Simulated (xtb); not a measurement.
Someone meant to run GFN2-xTB (xtb) on C5H5In, triplet, at the geometry of the source list (GFN-xTB shapes and energies of metal compounds can be far from the true ones) (the spin is typed, not shown lowest).

xtb was given this input:
```
$ xtb mol.xyz --gfn 2 --chrg 0 --uhf 2 --json

# file mol.xyz
11

In    1.50180000    0.15170000   -1.54640000
C     0.36990000   -1.04090000    0.48350000
C    -0.63820000   -0.90110000   -0.48390000
C    -0.91920000    0.46900000   -0.62320000
C    -0.08390000    1.17480000    0.25720000
C     0.71380000    0.24120000    0.94120000
H     0.72700000   -1.97450000    0.89300000
H    -1.19070000   -1.70740000   -0.94410000
H    -1.72360000    0.89110000   -1.20750000
Hh    -0.13520000    2.23310000    0.46670000
H     1.37820000    0.46310000    1.76370000
```

Output, abridged:

```
########################################################################
[ERROR] Program stopped due to fatal error
-2- reading geometry input 'mol.xyz' failed
-1- Error: Cannot map symbol to atomic number
  --> mol.xyz:12:1-2
   |
12 | Hh    -0.13520000    2.23310000    0.46670000
   | ^^ unknown element
   |
########################################################################
```

Diagnose this run.

The element symbol of atom 10 was typed as Hh. The program stops before any SCF cycle: `-1- Error: Cannot map symbol to atomic number`. Mend: type H.
```diff
-Hh    -0.13520000    2.23310000    0.46670000
+H     -0.13520000     2.23310000     0.46670000
```
The mended run converges to -14.27691 Eh.
